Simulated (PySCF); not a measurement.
C2H8AlP, SMILES [CH3][Al]([CH3])[PH2].

Geometry: PBE0-D3(BJ)/def2-SVP. The structure was generated by enumeration; whether it is a known compound was not checked. Other conformers were not sampled.

Two levels are set side by side: TDDFT-PBE/def2-SVPD (PySCF) and TDDFT-ωB97X/def2-SVPD (PySCF). Vertical, same geometry. The lowest singlet is HOMO→LUMO 95 % with PBE and HOMO→LUMO 88 % with the other functional; states are paired by order. Differences are taken from unrounded values.

| quantity | TDDFT-ωB97X | TDDFT-PBE | TDDFT-PBE minus TDDFT-ωB97X |
|---|---|---|---|
| lowest singlet excitation (eV) | 5.26 | 4.48 | -0.79 |
| lowest triplet excitation (TDA) (eV) | 4.68 | 3.88 | -0.80 |
| first bright state (f over 0.05) (eV) | 6.15 | 5.03 | -1.12 |
| its oscillator strength | 0.14 | 0.08 | -0.05 |

A lower first singlet is the usual sign of a functional without exact exchange. Differences between two approximate levels are no errors against the true value.

Rough cost on one machine, each run with all the roots and properties that it gave: TDDFT-ωB97X against TDDFT-PBE about 7 times.
